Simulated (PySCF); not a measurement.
Someone meant to run PySCF with DF-MP2/def2-SVP on CH4Si, charge +1, doublet, geometry from GFN2-xTB (a state made from the parent by changing its charge; the spin is typed, not shown lowest).

Input for PySCF:
```python
from pyscf import gto, scf, mp

mol = gto.Mole()
mol.atom = '''
    C    -1.227706   -0.073850   -0.030003
    Si    0.596173    0.035862    0.014569
    H    -1.874065    0.777805    0.162899
    H    -1.757220   -0.996238   -0.251641
    H     1.395171   -1.160051    0.235060
    H     1.255923    1.319522   -0.170272
'''
mol.basis = 'def2-svp'
mol.charge = 1
mol.spin = 1
mol.verbose = 4
mol.build()

mf = scf.UHF(mol)
mf = mf.density_fit(auxbasis='def2-universal-jkfit')
mf.kernel()

pt = mp.MP2(mf)
pt.kernel(6)
print('E(MP2) = %.10f' % pt.e_tot)
```

It wrote (shortened):

```
PySCF version 2.14.0

[INPUT] verbose = 4
[INPUT] num. atoms = 6
[INPUT] num. electrons = 23
[INPUT] charge = 1
[INPUT] spin (= nelec alpha-beta = 2S) = 1
[INPUT] symmetry False subgroup None
[INPUT] Mole.unit = angstrom
[INPUT] Symbol           X                Y                Z      unit          X                Y                Z       unit  Magmom
[INPUT]  1 C     -1.227706000000  -0.073850000000  -0.030003000000 AA   -2.320028101485  -0.139556274299  -0.056697452915 Bohr   0.0
[INPUT]  2 Si     0.596173000000   0.035862000000   0.014569000000 AA    1.126603692860   0.067769358279   0.027531419909 Bohr   0.0
[INPUT]  3 H     -1.874065000000   0.777805000000   0.162899000000 AA   -3.541469589633   1.469838428317   0.307834495966 Bohr   0.0
[INPUT]  4 H     -1.757220000000  -0.996238000000  -0.251641000000 AA   -3.320664540608  -1.882616974884  -0.475532571712 Bohr   0.0
[INPUT]  5 H      1.395171000000  -1.160051000000   0.235060000000 AA    2.636491086936  -2.192178680528   0.444199022840 Bohr   0.0
[INPUT]  6 H      1.255923000000   1.319522000000  -0.170272000000 AA    2.373350503542   2.493535195338  -0.321767446682 Bohr   0.0

nuclear repulsion = 49.4207207660508
number of shells = 26
number of NR pGTOs = 88
number of NR cGTOs = 52
basis = def2-svp
ecp = {}

******** <class 'pyscf.df.df_jk.DFUHF'> ********
method = DFUHF
initial guess = minao
damping factor = 0
level_shift factor = 0
DIIS = <class 'pyscf.scf.diis.CDIIS'>
diis_start_cycle = 1
diis_space = 8
diis_damp = 0
SCF conv_tol = 1e-09
SCF conv_tol_grad = None
SCF max_cycles = 50
direct_scf = False
number electrons alpha = 12  beta = 11
Set gradient conv threshold to 3.16228e-05
******** <class 'pyscf.df.df.DF'> ********
auxbasis = def2-universal-jkfit
init E= -328.709445146156

cycle= 1 E= -328.603616243717  delta_E= 0.106  |g|= 0.265  |ddm|=  1.5
cycle= 2 E= -328.664508973714  delta_E= -0.0609  |g|= 0.0915  |ddm|= 0.404
cycle= 3 E= -328.669896209641  delta_E= -0.00539  |g|= 0.0246  |ddm|= 0.113
cycle= 4 E= -328.67097435752  delta_E= -0.00108  |g|= 0.0118  |ddm|= 0.0461
cycle= 5 E= -328.671295562652  delta_E= -0.000321  |g|= 0.00739  |ddm|= 0.0235
cycle= 6 E= -328.671544865356  delta_E= -0.000249  |g|= 0.0031  |ddm|= 0.0319
cycle= 7 E= -328.671586268605  delta_E= -4.14e-05  |g|= 0.000738  |ddm|= 0.0173
cycle= 8 E= -328.671587473992  delta_E= -1.21e-06  |g|= 0.000266  |ddm|= 0.00203
cycle= 9 E= -328.671587639637  delta_E= -1.66e-07  |g|= 7.2e-05  |ddm|= 0.000916
cycle= 10 E= -328.671587649675  delta_E= -1e-08  |g|= 1.96e-05  |ddm|= 0.000229
cycle= 11 E= -328.671587650477  delta_E= -8.02e-10  |g|= 5.8e-06  |ddm|= 6.94e-05
Extra cycle  E= -328.671587650531  delta_E= -5.39e-11  |g|= 3.48e-06  |ddm|= 8.68e-06
converged SCF energy = -328.671587650531  <S^2> = 0.75670117  2S+1 = 2.00669

******** <class 'pyscf.mp.dfump2.DFUMP2'> ********
nocc = (np.int64(12), np.int64(11)), nmo = (52, 52)
E(DFUMP2) = -328.87604020511  E_corr = -0.204452554579357
E(SCS-DFUMP2) = -328.884062913252  E_corr = -0.212475262721413
E_corr(same-spin) = -0.0379243878159399
E_corr(oppo-spin) = -0.166528166763417
E(MP2) = -328.8760402051
```

### Question
Diagnose this run.

### Answer
The core count was passed to kernel() in place of the constructor. The run ends without an error, but with the wrong result: -328.87604 Eh against -328.86440 Eh for the correct input (-7.31 kcal/mol). Signs: MP2 correlation energy -0.2045 Eh in place of -0.1928 Eh. Mend: mp.MP2(mf, frozen=6).
```diff
-pt = mp.MP2(mf)
-pt.kernel(6)
+pt = mp.MP2(mf, frozen=6)
+pt.kernel()
 print('E(MP2) = %.10f' % pt.e_tot)
```
